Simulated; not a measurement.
The numbers below are computed, except where a source is named.
Exchange energies: the exact (Fock) value of the Kohn-Sham orbitals and density-functional approximations, in hartree. Species: Am [Rn] 5f7 7s2; Ca2+ [Ar]; Ra [Rn] 7s2; H 1s1; Be [He] 2s2. Code: a radial shooting solver on a logarithmic mesh with Libxc functionals. Model: non-relativistic Kohn-Sham, PBE, spin-polarised, spherical densities, point nucleus. Every spin shell is full or empty, so the densities are truly spherical. Functionals are evaluated on that one density, not self-consistently.

| functional | Am | Ca2+ | Ra | H | Be |
|---|---|---|---|---|---|
| exact | -454.764 | -34.9360 | -401.304 | -0.306825 | -2.65953 |
| LDA | -438.79 | -32.337 | -386.51 | -0.26378 | -2.3099 |
| B88 | -455.05 | -34.923 | -401.39 | -0.30537 | -2.6552 |
| PBEsol | -447.17 | -33.776 | -394.20 | -0.28843 | -2.5167 |
| RPBE | -453.75 | -34.905 | -400.23 | -0.30702 | -2.6777 |
| PW91 | -454.98 | -34.886 | -401.32 | -0.30270 | -2.6428 |
| WC | -452.17 | -34.416 | -398.76 | -0.29557 | -2.5775 |
| SCAN | -454.84 | -35.039 | -401.32 | -0.30751 | -2.6549 |
| TASK | -446.98 | -33.924 | -394.08 | -0.30751 | -2.6049 |

Run times: 5 timed runs behind this took 0.04 to 0.23 s of wall time each (median 0.09 s), on one thread (processor not recorded).
